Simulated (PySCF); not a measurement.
Start geometry of `CN(C)[B-](N(C)C)(N(C)C)N(C)C` from GFN2-xTB (Å):
```
atom  x, y, z in Å
C1     1.4338    1.9741    0.7935
N2     1.3598    0.7297    0.1185
C3     2.5092   -0.0428    0.4225
B4     0.0322    0.0028   -0.0024
N5     0.2065   -1.2043   -0.9802
C6     0.8821   -0.9609   -2.2130
C7    -0.8585   -2.1252   -1.1532
N8    -1.0274    1.0533   -0.4935
C9    -0.7276    1.8415   -1.6222
C10   -2.4310    0.6815   -0.4850
N11   -0.5460   -0.5857    1.3499
C12   -0.9288    0.3351    2.3738
C13    0.0963   -1.7066    1.9038
H14    2.2046    2.6340    0.3788
H15    1.6116    1.9023    1.8784
H16    0.4643    2.5253    0.6673
H17    2.4212   -1.0271    0.0158
H18    2.7055   -0.1285    1.5286
H19    3.4335    0.4199    0.0031
H20    1.3979   -1.8702   -2.5330
H21    0.1832   -0.6920   -3.0496
H22    1.6109   -0.1813   -2.0932
H23   -1.4361   -2.1833   -0.2571
H24   -1.5641   -1.8310   -1.9802
H25   -0.4636   -3.1389   -1.4097
H26   -1.0549    1.3799   -2.5966
H27    0.3434    1.9790   -1.6673
H28   -1.2257    2.8266   -1.5829
H29   -2.6143   -0.0271    0.3007
H30   -3.0746    1.5902   -0.3629
H31   -2.7614    0.2152   -1.4468
H32   -0.0971    0.6107    3.0271
H33   -1.7169   -0.1022    3.0167
H34   -1.3268    1.2334    1.9133
H35    0.9468   -1.4331    2.5970
H36   -0.5859   -2.3268    2.5095
H37    0.5410   -2.3055    1.1349
```

Task: What comes out of this run: PySCF 2.14.0, PBE0-D3(BJ)/def2-SVP geometry optimisation, gas phase?

Result: 
```
atom  x, y, z in Å
C1     1.5951    2.4673    1.2019
N2     1.5528    1.1977    0.5515
C3     2.7140    0.4285    0.8628
B4     0.1864    0.4491    0.4368
N5     0.4037   -0.7522   -0.5389
C6     1.0941   -0.5295   -1.7679
C7    -0.6736   -1.6704   -0.7221
N8    -0.8688    1.4951   -0.0461
C9    -0.5624    2.2817   -1.1965
C10   -2.2537    1.1539   -0.0171
N11   -0.3423   -0.1448    1.7823
C12   -0.7420    0.7626    2.8084
C13    0.2987   -1.2916    2.3383
H14    2.4235    3.1089    0.8199
H15    1.7562    2.3994    2.3075
H16    0.6470    3.0026    1.0482
H17    2.6251   -0.5810    0.4355
H18    2.8864    0.3051    1.9618
H19    3.6464    0.8922    0.4645
H20    1.6123   -1.4475   -2.1322
H21    0.4246   -0.2124   -2.6070
H22    1.8467    0.2623   -1.6415
H23   -1.2559   -1.7630    0.2064
H24   -1.3886   -1.3655   -1.5274
H25   -0.3169   -2.6871   -1.0093
H26   -0.8730    1.8043   -2.1601
H27    0.5218    2.4562   -1.2585
H28   -1.0716    3.2738   -1.1782
H29   -2.4535    0.4541    0.8073
H30   -2.9060    2.0483    0.1204
H31   -2.6148    0.6640   -0.9566
H32    0.0948    1.0666    3.4872
H33   -1.5234    0.3288    3.4756
H34   -1.1468    1.6834    2.3639
H35    1.1498   -1.0423    3.0213
H36   -0.3996   -1.9116    2.9484
H37    0.7061   -1.9233    1.5355
```

The energy falls by 0.239 eV over 8 energy and gradient evaluations, the largest force component goes from 0.0289 to 1.7e-04 Eh/bohr, and the atoms move by 0.043 Å rms after alignment. The bond that changes most is N2–B4 (boron-bound nitrogen to four-coordinate boron), which lengthens by 0.044 Å. Bonds longer at the end by more than 0.005 Å: 20 of 36; shorter: 8. Among the angles that change most is H29–C10–H30, from 110.9° to 108.2°. Rotational constants go from 803.5, 740.3, 738.8 to 791.9, 736.4, 736.1 MHz. The orientation of the end geometry is arbitrary; only internal coordinates are fixed.

The run used 302 basis functions and 48 SCF cycles in all. On 2 threads of an Intel Xeon at 2.80 GHz, shared host, this took 4.8 min wall, 11 min CPU and 2.8 GiB of memory at its peak.

No frequency check.

One conformer stands for the species.
